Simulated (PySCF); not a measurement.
C2H10B2: core ionisation energies

Compound: BMe2(k2-BH4), C2H10B2.
Structure used (PBE0-D3(BJ)/def2-SVP), in Å, numbered top down from 1:
```xyz
14
C2H10B2 angstrom
B      0.042   -0.043    0.033
C     -0.239   -0.502    1.521
H     -0.265   -1.603    1.579
H     -1.178   -0.115    1.942
H      0.589   -0.183    2.176
C      1.358   -0.478   -0.732
H      1.431   -1.577   -0.766
H      2.245   -0.132   -0.176
H      1.428   -0.097   -1.761
B     -1.154    0.996   -0.802
H     -2.153    1.327   -0.213
H     -0.940    1.347   -1.935
H     -1.058   -0.299   -0.747
H     -0.127    1.316   -0.073
```

Level of theory: PySCF 2.14.0, delta-SCF UKS SCAN, pcX-2 on the ionised atom, pcseg-1 elsewhere, spin-free X2C. Vertical ΔSCF values, vacuum level as zero.

Question: Give the core binding energies atom by atom.

Answer: 
```csv
atom(s),bonded to,level,binding energy (eV),above the level's lowest (eV),count
B10,4 H and B,B 1s,195.57,0.00,1
B1,"2 C, 2 H and B",B 1s,196.23,+0.66,1
C2/C6,3 H and B,C 1s,290.16,0.00,2
```

Lowest listed B 1s: B10, bonded to 4 H and B. Highest, 0.66 eV above it: B1, bonded to 2 C, 2 H and B.

Question: Which photon energy gives electrons from C 1s of C2/C6 a kinetic energy of 100 eV, and what is their de Broglie wavelength?

Answer: hν = 290.16 + 100 = 390.16 eV, recoil neglected; λ = 12.264 Å/√(E/eV) = 1.23 Å.

Atoms equivalent by their bonding share one computed value, that of the first of them. Isolated species at its PBE0-D3(BJ)/def2-SVP geometry, gas phase.

Timing: the PySCF run behind this (14 atoms in its input) took 26 s (wall time) on one thread of Intel Xeon at 2.7 GHz, with a peak memory of 0.46 GiB. The host was shared, so the time is rough.
